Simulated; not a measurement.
Reactions of CH₃F₂In (`F[CH](F)[InH2]`).

Calculated with an electronic-structure code (gas phase, PBE0-D4/def2-TZVP geometries, no zero-point term in ΔE). CCSD(T)/CBS is the MP2 limit (def2-TZVPP, def2-QZVPP) plus CCSD(T) − MP2 in def2-TZVPP, frozen cores. This one scheme is used for every species. Functionals use def2-TZVPP. B3LYP here is the variant with VWN-RPA as its local correlation; programs differ in this. def2 core potentials past Kr. For Ge, In outer-core shells are correlated without core-valence functions, which leaves a few kJ/mol of doubt a bond. Scalar relativity is left out up to krypton. Each species was taken in one conformer, which may not be the lowest.

```
                                                       reaction  r2SCAN-D4 (kcal/mol)  B3LYP-D4 (kcal/mol)  PBE0-D4 (kcal/mol)  HF/CBS(def2) (kcal/mol)
                `F[CH](F)[InH2]` + CH₃OH → `C[O][InH2]` + `FCF`                 -20.7                -20.3               -19.1                    -22.6
       `F[CH](F)[InH2]` + `OC(F)CF` → `FCC(F)OC(F)F` + `[InH3]`                  -5.0                 -3.3                -4.7                    -10.6
                 `F[CH](F)[InH2]` + NH₃ → `[NH2][InH2]` + `FCF`                 -15.8                -15.5               -15.5                    -19.4
                   `F[CH](F)[InH2]` + H–F → `FC(F)F` + `[InH3]`                  -8.6                 -6.2                -7.6                    -14.7
`F[CH](F)[InH2]` + `C[NH][GeH3]` → `C[N]([GeH3])[InH2]` + `FCF`                 -18.2                -17.8               -17.6                    -18.1
           `F[CH](F)[InH2]` + `CC=O` → `C[C](=O)[InH2]` + `FCF`                  -6.4                 -6.0                -6.1                     -5.7
```

Give the CCSD(T)/CBS values in the same order. (Best estimate.)

The calculation gave: -21.6, -3.2, -17.5, -4.1, -21.7, -6.5 kcal/mol.

Largest T1 diagnostic: 0.018, for `C[C](=O)[InH2]`.

Wall-clock times of runs on species here (2 to 12 atoms): PBE0-D4/def2-TZVPP single point (15 runs), 0.15 to 7 s each on 2 to 4 threads, plus one NVIDIA H100 GPU for 2 of the runs; PBE0-D4/def2-TZVP vibrational analysis (14 runs), 1.2 s to 5.1 min each on 2 to 4 threads, plus one NVIDIA H100 GPU for one of the runs. They ran on various AMD EPYC and Arm Neoverse processors (where recorded). Some hosts and some GPUs were shared, so the times are rough. The program was a development build.
